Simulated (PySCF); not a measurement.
Match the calculated data to a structure.

All candidates are C7H4FNO.

* UV, strongest line: among the 8 lowest singlet transitions: S6 at 7.01 eV (177 nm, f = 0.604) [TDDFT CAM-B3LYP/def2-SVPD]
* Polarisability: 85.4 au [CAM-B3LYP/def2-SVPD]
* Triplet: lowest triplet excitation (Tamm–Dancoff): 3.98 eV [TDA CAM-B3LYP/def2-SVPD]
* Rotational structure: rotational constants A, B, C: 4.014, 1.036, 0.824 GHz [GFN2-xTB]
* UV, first state: lowest singlet excitation: 5.33 eV (232 nm, f = 0.037) [TDDFT CAM-B3LYP/def2-SVPD]
* Dipole: 2.54 D [CAM-B3LYP/def2-SVPD]

Gas-phase values; electronic properties from PySCF, density fitting. Levels stand in brackets. Geometry: GFN2-xTB; no solvent, vibrations or thermal averaging.

**Question.** Which candidate is it?
A. `Fc1cccc2oncc12`
B. `N#C[C@@]12C=C[C@@H]1[C@H](F)C2=O`
C. `Fc1ccc2ncoc2c1`
D. `Fc1nc2ccccc2o1`

**Answer.** D. It is `Fc1nc2ccccc2o1`. Numbering: `[F:1][c:2]1[n:3][c:4]2[cH:5][cH:6][cH:7][cH:8][c:9]2[o:10]1`. Its formula, C7H4FNO, gives 6 degrees of unsaturation: 2 rings and 4 π bonds in the structure found (Kekulé form). The optimised geometry has point group Cs and is an asymmetric top.

The others, at the same levels:
- `Fc1cccc2oncc12` fails: its computed lowest singlet excitation is 5.12 eV (242 nm, f = 0.041) (against 5.33 eV), lowest triplet excitation (Tamm–Dancoff) is 3.68 eV (against 3.98 eV) and strongest line among the 8 lowest singlet transitions is S4 at 6.64 eV (187 nm, f = 0.558) (against S6 at 7.01 eV).
- `Fc1ccc2ncoc2c1` fails: its computed lowest singlet excitation is 5.18 eV (240 nm, f = 0.089) (against 5.33 eV), rotational constant A is 3.605 GHz (against 4.014 GHz) and dipole moment is 0.87 D (against 2.54 D).
- `N#C[C@@]12C=C[C@@H]1[C@H](F)C2=O` fails: its computed lowest singlet excitation is 3.95 eV (314 nm, f = 0.004) (against 5.33 eV), lowest triplet excitation (Tamm–Dancoff) is 3.41 eV (against 3.98 eV) and static isotropic polarisability is 78.9 au (against 85.4 au).

Run times: 4 timed runs behind this (TDDFT CAM-B3LYP/def2-SVPD; inputs of 14 atoms) took 1.7 to 1.9 min of wall time each, on one thread (processor not recorded).
